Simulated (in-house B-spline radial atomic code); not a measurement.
Ionising Fr68+ with different functionals

Computed with an all-electron radial atomic-structure program (B-spline basis): scalar-relativistic (spin-free X2C) Hamiltonian, Fermi nucleus of rms radius 5.6951 fm, spin-polarised at highest spin, spherical fractional occupations for the functionals, the average over the highest-spin determinants for Hartree-Fock. The ionisation energy is the difference of two self-consistent energies, [Ar] 3d1 → [Ne] 3s2 3p6, without Breit or QED terms; ε is the level of the shell that loses the electron (its least bound occupied spin orbital). There is no spin-orbit coupling in this Hamiltonian.

Hybrids are left out here: with spherical fractional occupations of an open shell their exact exchange keeps a self-interaction that integer-occupation calculations don't have.

```csv
method,rung,ΔSCF (eV),-ε(3d) (eV)
Hartree-Fock,Hartree-Fock,7927.9,7929.6
LDA VWN5,LDA,7928.5,7844.6
LDA PW92,LDA,7928.5,7844.6
PBE,GGA,7928.5,7844.8
SCAN,meta-GGA,7924.8,7843.0
TPSS,meta-GGA,7926.4,7843.0
```

Among the functionals, which spreads more, the ΔSCF values or the orbital energies?

The ΔSCF values: ΔSCF values span about 3.8 eV and the orbital energies 1.9 eV.

How do they compare with the NIST value?

NIST lists 8020 eV ± 50 (tabulated theory, ground level to ground level). Errors run from -95.2 to -91.5 eV; all lie within about twice that uncertainty, so the table can't rank the methods. Hartree-Fock also lacks correlation.

Cost: 6 timed runs behind this took 0.12 to 0.25 s of wall time each (median 0.21 s), on one thread (processor not recorded).
